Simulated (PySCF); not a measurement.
Energy of Rn²⁺ (radon, charge +2) between two integer charges

The 6p beta orbital of [Xe] 4f14 5d10 6s2 6p4 is emptied in steps (occupation f), with all orbitals relaxed, ending at [Xe] 4f14 5d10 6s2 6p3. All numbers are calculated (PySCF 2.14, a scalar-relativistic core potential, in aug-cc-pVDZ-PP with ECP60MDF (5s4p3d, 32 functions)). The exact energy is a straight line in f; departures are measured from the line between the end points of the same method.

```
  f  UHF (eV)  LDA (eV)  PBE (eV)  PBE0 (eV)  r2SCAN (eV)  LC-wPBE (eV)  BHandHLYP (eV)  wB97X (eV)  B3LYP (eV)  BLYP (eV)
  1     0.000     0.000     0.000      0.000        0.000         0.000           0.000       0.000       0.000      0.000
0.9     0.048    -0.422    -0.409     -0.296       -0.376        -0.048          -0.197      -0.104      -0.331     -0.420
0.7     0.109    -0.985    -0.954     -0.690       -0.868        -0.110          -0.463      -0.252      -0.774     -0.983
0.5     0.128    -1.173    -1.135     -0.820       -1.016        -0.127          -0.555      -0.311      -0.924     -1.173
0.3     0.105    -0.985    -0.953     -0.687       -0.834        -0.103          -0.471      -0.271      -0.778     -0.987
0.1     0.044    -0.422    -0.408     -0.294       -0.345        -0.043          -0.204      -0.118      -0.335     -0.424
  0     0.000     0.000     0.000      0.000        0.000         0.000           0.000       0.000       0.000      0.000
```

| method | E(f=0) − E(f=1) (eV) | −ε at f=1 (eV) | −ε at f=0.5 (eV) |
| --- | --- | --- | --- |
| UHF | 27.435 | 27.968 | 27.424 |
| LDA | 28.969 | 24.285 | 28.970 |
| PBE | 28.602 | 24.058 | 28.606 |
| PBE0 | 28.602 | 25.309 | 28.611 |
| r2SCAN | 28.519 | 24.320 | 28.617 |
| LC-wPBE | 28.682 | 28.145 | 28.699 |
| BHandHLYP | 28.636 | 26.449 | 28.613 |
| wB97X | 28.829 | 27.689 | 28.768 |
| B3LYP | 28.807 | 25.130 | 28.796 |
| BLYP | 28.631 | 23.966 | 28.617 |

Orbital energy along the path (eV):

```tsv
f	UHF	LDA	PBE	PBE0	r2SCAN	LC-wPBE	BHandHLYP	wB97X	B3LYP	BLYP
1	-27.968	-24.285	-24.058	-25.309	-24.320	-28.145	-26.449	-27.689	-25.130	-23.966
0.9	-27.853	-25.217	-24.967	-25.972	-25.194	-28.260	-26.877	-27.885	-25.860	-24.891
0.7	-27.633	-27.090	-26.787	-27.294	-26.925	-28.484	-27.739	-28.303	-27.324	-26.748
0.5	-27.424	-28.970	-28.606	-28.611	-28.617	-28.699	-28.613	-28.768	-28.796	-28.617
0.3	-27.226	-30.849	-30.420	-29.918	-30.227	-28.895	-29.507	-29.302	-30.278	-30.499
0.1	-27.036	-32.720	-32.230	-31.217	-31.662	-29.067	-30.437	-29.892	-31.775	-32.397
0	-26.945	-33.649	-33.131	-31.860	-32.225	-29.155	-30.927	-30.077	-32.532	-33.353
```

Reference removal energy between the ground levels: 29.4 ± 1 eV (semi-empirical (NIST evaluation); NIST Atomic Spectra Database, ionization energies). The calculation has no spin-orbit coupling. UHF lacks correlation.

Time and hardware: 10 timed runs behind this took 0.12 to 5.6 s of wall time each (median 3 s), on one thread of Arm Neoverse V2. The hosts were shared with other jobs.
